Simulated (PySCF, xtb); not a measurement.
CH₈ClN₃Si, SMILES NC[Si](N)(N)Cl.

GFN2-xTB (xtb) at its own geometry gives an orbital gap of 5.72 eV and a dipole moment of 3.37 D.

Geometry: B3LYP-D3(BJ)/def2-SVP. This is a generated structure with no PubChem entry under its InChIKey; it may be hypothetical. Other conformers were not sampled.

Question: What does PBE/def2-TZVP (PySCF) give? (The exact figures need the calculation; the answer reports its results.)

Answer: gap 4.88 eV (levels -5.08 and -0.21 eV), dipole 2.74 D.
